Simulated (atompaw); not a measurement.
# Cutoff test, lawrencium (Lr), PAW (atompaw)

atompaw 4.2.0.5 input, output lines left out:

```
Lr 103
LDA-PW scalarrelativistic loggrid 2001 logderivrange -8 5 326
7 7 6 5 0 0
7 1 0.5
6 2 0
0 0 0
c
c
c
c
c
v
v
c
c
c
c
v
v
c
c
c
v
c
v
3
2.90 2.85 2.55 1.85
n
n
y
0.5
n
y
-0.35
n
custom rrkj gramschmidtortho sinc
4 0 troulliermartins
1.60
1.65
1.90
2.15
2.90
2.90
1.15
1.15
```

The pseudo-atom Hamiltonian at the reference potential is diagonalised in spherical Bessel functions j_l(qr) that vanish at 20 bohr, with q² up to the cutoff. All-electron valence levels (Ry): 6s -5.6262, 7s -0.6741, 6p -2.5846, 7p -0.2909, 6d -0.4138, 5f -1.2510.

How do the lowest levels (Ry) of each channel move with the cutoff, and are there ghosts?

```csv
cutoff (Ry),s #1,s #2,p #1,p #2,d #1,f #1,Σ f·Δε (mRy)
8,-5.3506,-0.6343,-2.4200,-0.2577,-0.4054,0.0085,19268.4
15,-5.6015,-0.6700,-2.5708,-0.2816,-0.4136,0.0083,17775.8
21,-5.6250,-0.6734,-2.5833,-0.2887,-0.4138,0.0082,17642.4
35,-5.6259,-0.6741,-2.5844,-0.2908,-0.4138,0.0074,17620.2
50,-5.6261,-0.6741,-2.5845,-0.2909,-0.4138,-0.3222,13004.1
60,-5.6261,-0.6741,-2.5845,-0.2909,-0.4138,-0.7746,6669.9
90,-5.6261,-0.6741,-2.5845,-0.2909,-0.4138,-1.2340,239.3
120,-5.6261,-0.6741,-2.5845,-0.2909,-0.4138,-1.2484,37.7
180,-5.6261,-0.6741,-2.5846,-0.2909,-0.4138,-1.2508,4.1
230,-5.6261,-0.6741,-2.5846,-0.2909,-0.4138,-1.2509,1.4
350,-5.6261,-0.6741,-2.5846,-0.2909,-0.4138,-1.2510,0.0
400,-5.6261,-0.6741,-2.5846,-0.2909,-0.4138,-1.2510,0.0
```

Result: no extra level below or beside the all-electron valence levels (s, p, d, f tested); 10 mRy is reached at 160 Ry and 1 mRy at 260 Ry.

The atompaw run behind this needed 12 s on one thread (processor not recorded).
